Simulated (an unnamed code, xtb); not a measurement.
One start relaxed at several levels (xtb for GFN2-xTB, else the unnamed code in def2-TZVP with def2 ECPs; correlated levels with the program's default frozen cores; the unnamed code runs restricted): [HI2Si]+ (intended: bonds I1–Si2, Si2–I3, Si2–H4), every atom displaced at random, sigma 0.10 A.

```xyz
4

I      1.2117    -1.7313     1.1502
Si    -0.0804     0.0443     0.0483
I      0.6295     1.4603    -1.6042
H     -1.7608     0.2266     0.4057
```
Charge +1, spin multiplicity 1.

MP2 started from a stationary point reached with PBE/def2-TZVP with def2 ECPs. Bonds are judged by distance (1.2 times the sum of covalent radii, 1.32 for bridging hydrogen, 1.5 where pieces are held stiffly; atoms across a flat four-ring of two O, N, S or halogen bridges, and doubly bridged s-block atoms, are not joined).

| level | first stationary point | lowering from it (kcal/mol) | final structure | point group | I–Si bonds (Å) | Si–H bonds (Å) | lowest mode (cm⁻¹) | rough cost (core-s, shared machine) |
|---|---|---|---|---|---|---|---|---|
| GFN2-xTB | minimum | 0.0 | same bonds | C2v | 2.403 | 1.447 | 73 | - |
| PBE | minimum | 0.0 | same bonds | C2v | 2.343 | 1.486 | 92 | 60 |
| PBE0 | minimum | 0.0 | same bonds | C2v | 2.323 | 1.475 | 96 | 100 |
| MP2 | minimum | 0.0 | same bonds | C2v | 2.309 | 1.466 | 100 | 200 (from a pre-relaxed start) |
